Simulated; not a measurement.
The numbers below are computed, except where a source is named.
Kinetic energies: the exact non-interacting value of the Kohn-Sham orbitals and orbital-free approximations, as 100 (|E| - |E exact|)/|E exact|, negative where the magnitude is too small. Species: Cr [Ar] 3d5 4s1; Mn2+ [Ar] 3d5; Bk4+ [Rn] 5f7. Code: a radial shooting solver on a logarithmic mesh with Libxc functionals. Model: non-relativistic Kohn-Sham, r2SCAN, spin-polarised, spherical densities, point nucleus; meta-GGA in the generalised Kohn-Sham scheme. Every spin shell is full or empty, so the densities are truly spherical. Functionals are evaluated on that one density, not self-consistently.

| functional | Cr | Mn2+ | Bk4+ |
|---|---|---|---|
| exact (hartree) | 1043.58 | 1149.26 | 29096.6 |
| Thomas-Fermi | -6.68 | -6.60 | -4.32 |
| von Weizsacker | -46.55 | -47.20 | -66.80 |
| TF + vW | +46.77 | +46.21 | +28.88 |
| TF + vW/9 | -0.74 | -0.73 | -0.63 |
| TF + vW/5 | +4.01 | +3.96 | +2.32 |
| LC94 | +0.01 | +0.02 | +0.05 |
| APBEK | +0.11 | +0.12 | +0.07 |
| revAPBEK | +0.39 | +0.39 | +0.19 |
| Perdew 92 | -0.73 | -0.72 | -0.62 |
| Thakkar | -0.35 | -0.36 | -0.81 |
| Pearson | -1.34 | -1.31 | -0.76 |
| LKT | +25.91 | +25.55 | +14.83 |
| PG1 | +20.69 | +20.40 | +11.55 |
| Ernzerhof | -0.28 | -0.27 | -0.44 |

Cost: 3 timed runs behind this took 0.24 to 0.47 s of wall time each, on one thread (processor not recorded).
